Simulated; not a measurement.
`CC(C)[NH][Ga]([Cl])[Cl]` and `BNC(C)C` differ in one atom or group.

PBE0-D4/def2-TZVP geometries, multiplicity 1. Each molecule was computed in one conformer, which needn't be the lowest.

Scalar relativity is left out up to krypton.

```csv
property,`CC(C)[NH][Ga]([Cl])[Cl]`
LUMO energy (PBE0/def2-TZVPP) / eV,-0.92
zero-point energy (PBE0-D4/def2-TZVP) / kJ/mol,297.0
size of the dipole moment (ωB97M-V/def2-TZVPP) / D,2.74
LUMO energy (ωB97M-V/def2-TZVPP) / eV,0.95
HOMO energy (PBE/def2-TZVPP) / eV,-5.99
LUMO energy (B3LYP/def2-TZVPP) / eV,-1.25
```

Question: Give the same properties after the change, and the shifts. (An estimate is asked.)

Answer: Computed: 
```json
{"property": "LUMO energy (PBE0/def2-TZVPP) / eV", "`BNC(C)C`": "0.27", "shift": "1.19"}
{"property": "zero-point energy (PBE0-D4/def2-TZVP) / kJ/mol", "`BNC(C)C`": "349.7", "shift": "52.7"}
{"property": "size of the dipole moment (ωB97M-V/def2-TZVPP) / D", "`BNC(C)C`": "2.09", "shift": "-0.65"}
{"property": "LUMO energy (ωB97M-V/def2-TZVPP) / eV", "`BNC(C)C`": "2.04", "shift": "1.09"}
{"property": "HOMO energy (PBE/def2-TZVPP) / eV", "`BNC(C)C`": "-6.57", "shift": "-0.58"}
{"property": "LUMO energy (B3LYP/def2-TZVPP) / eV", "`BNC(C)C`": "0.03", "shift": "1.28"}
```

With PBE0 the HOMO falls by 0.53 eV and the LUMO rises by 1.19 eV, so the gap widens by about 1.72 eV. PBE moves the HOMO by -0.58 eV and ωB97M-V by -0.57 eV. Dipoles are sizes alone; their direction can turn.

B3LYP here is the variant with VWN-RPA as its local correlation; programs differ in this.

Positive LUMOs are unbound, so they and the gaps depend on the basis.

Wall-clock times of runs on species here (15 atoms): PBE0-D4/def2-TZVPP single point (2 runs), 2.7 to 13 s each on 2 to 4 threads, plus one NVIDIA H100 GPU for one of the runs; PBE0-D4/def2-TZVP vibrational analysis (2 runs), 2.9 to 4.8 min each on 2 to 4 threads, plus one NVIDIA H100 GPU for one of the runs. They ran on AMD EPYC 7R13 or Arm Neoverse V2. The hosts and some GPUs were shared, and the program was a development build.
